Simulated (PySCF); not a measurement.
C2H7N2, SMILES C(CN)[NH], multiplicity 2. Atoms are numbered in the order given.

```xyz
11

N      1.9319    -0.0905    -0.4457
C      0.7283    -0.1775     0.3238
C     -0.5857     0.2059    -0.3754
N     -1.7207    -0.0064     0.5180
H      1.6689    -0.3312    -1.4266
H      0.8502     0.4109     1.2652
H      0.6101    -1.2378     0.6811
H     -0.7099    -0.4533    -1.2639
H     -0.4774     1.2485    -0.7747
H     -1.6770     0.6674     1.2948
H     -2.5988     0.2029     0.0270
```
Charge 0, spin multiplicity 2.

The structure is a stationary point at PBE-D3(BJ)/def2-SVP. The isomer is the one that the SMILES or the coordinates give; other isomers of the formula were not compared. One conformer was computed; it need not be the lowest.

These are PySCF with PBE-D3(BJ)/def2-SVP values and carry that method's errors.

Harmonic, unscaled wavenumbers; measured fundamentals usually lie a few per cent lower.

```json
[
 {"mode": "1", "ν (cm⁻¹)": "138", "IR (km/mol)": "5.3", "moving atoms (share of kinetic energy)": "H 39 %, C 31 %, N 30 %"},
 {"mode": "2", "ν (cm⁻¹)": "197", "IR (km/mol)": "65.3", "moving atoms (share of kinetic energy)": "H 77 %, N 18 %"},
 {"mode": "3", "ν (cm⁻¹)": "224", "IR (km/mol)": "25.4", "moving atoms (share of kinetic energy)": "H 83 %, C 11 %"},
 {"mode": "4", "ν (cm⁻¹)": "291", "IR (km/mol)": "23.1", "moving atoms (share of kinetic energy)": "H 42 %, N 29 %, C 29 %"},
 {"mode": "5", "ν (cm⁻¹)": "465", "IR (km/mol)": "9.4", "moving atoms (share of kinetic energy)": "N 60 %, H 20 %, C 19 %"},
 {"mode": "6", "ν (cm⁻¹)": "748", "IR (km/mol)": "6.0", "moving atoms (share of kinetic energy)": "H 87 %, C 11 %"},
 {"mode": "7", "ν (cm⁻¹)": "816", "IR (km/mol)": "130.0", "moving atoms (share of kinetic energy)": "H 78 %, N 16 %"},
 {"mode": "8", "ν (cm⁻¹)": "923", "IR (km/mol)": "3.3", "moving atoms (share of kinetic energy)": "C 51 %, H 40 %, N 9 %"},
 {"mode": "9", "ν (cm⁻¹)": "976", "IR (km/mol)": "7.9", "moving atoms (share of kinetic energy)": "H 65 %, C 25 %, N 10 %"},
 {"mode": "10", "ν (cm⁻¹)": "1070", "IR (km/mol)": "23.3", "moving atoms (share of kinetic energy)": "H 43 %, N 35 %, C 22 %"},
 {"mode": "11", "ν (cm⁻¹)": "1085", "IR (km/mol)": "1.5", "moving atoms (share of kinetic energy)": "H 45 %, C 33 %, N 23 %"},
 {"mode": "12", "ν (cm⁻¹)": "1099", "IR (km/mol)": "1.1", "moving atoms (share of kinetic energy)": "H 60 %, C 28 %, N 12 %"},
 {"mode": "13", "ν (cm⁻¹)": "1151", "IR (km/mol)": "5.1", "moving atoms (share of kinetic energy)": "H 65 %, C 30 %"},
 {"mode": "14", "ν (cm⁻¹)": "1253", "IR (km/mol)": "6.9", "moving atoms (share of kinetic energy)": "H 76 %, C 20 %"},
 {"mode": "15", "ν (cm⁻¹)": "1277", "IR (km/mol)": "18.0", "moving atoms (share of kinetic energy)": "H 77 %, C 15 %"},
 {"mode": "16", "ν (cm⁻¹)": "1328", "IR (km/mol)": "25.1", "moving atoms (share of kinetic energy)": "H 79 %, C 15 %"},
 {"mode": "17", "ν (cm⁻¹)": "1362", "IR (km/mol)": "1.9", "moving atoms (share of kinetic energy)": "H 77 %, C 21 %"},
 {"mode": "18", "ν (cm⁻¹)": "1364", "IR (km/mol)": "14.1", "moving atoms (share of kinetic energy)": "H 81 %, C 17 %"},
 {"mode": "19", "ν (cm⁻¹)": "1442", "IR (km/mol)": "2.3", "moving atoms (share of kinetic energy)": "H 92 %, C 8 %"},
 {"mode": "20", "ν (cm⁻¹)": "1583", "IR (km/mol)": "22.6", "moving atoms (share of kinetic energy)": "H 92 %"},
 {"mode": "21", "ν (cm⁻¹)": "2835", "IR (km/mol)": "7.6", "moving atoms (share of kinetic energy)": "H 94 %"},
 {"mode": "22", "ν (cm⁻¹)": "2860", "IR (km/mol)": "95.0", "moving atoms (share of kinetic energy)": "H 93 %"},
 {"mode": "23", "ν (cm⁻¹)": "2936", "IR (km/mol)": "18.0", "moving atoms (share of kinetic energy)": "H 92 %"},
 {"mode": "24", "ν (cm⁻¹)": "2977", "IR (km/mol)": "43.1", "moving atoms (share of kinetic energy)": "H 92 %, C 8 %"},
 {"mode": "25", "ν (cm⁻¹)": "3261", "IR (km/mol)": "14.1", "moving atoms (share of kinetic energy)": "H 93 %"},
 {"mode": "26", "ν (cm⁻¹)": "3402", "IR (km/mol)": "0.6", "moving atoms (share of kinetic energy)": "H 96 %"},
 {"mode": "27", "ν (cm⁻¹)": "3483", "IR (km/mol)": "0.4", "moving atoms (share of kinetic energy)": "H 92 %, N 8 %"}
]
```
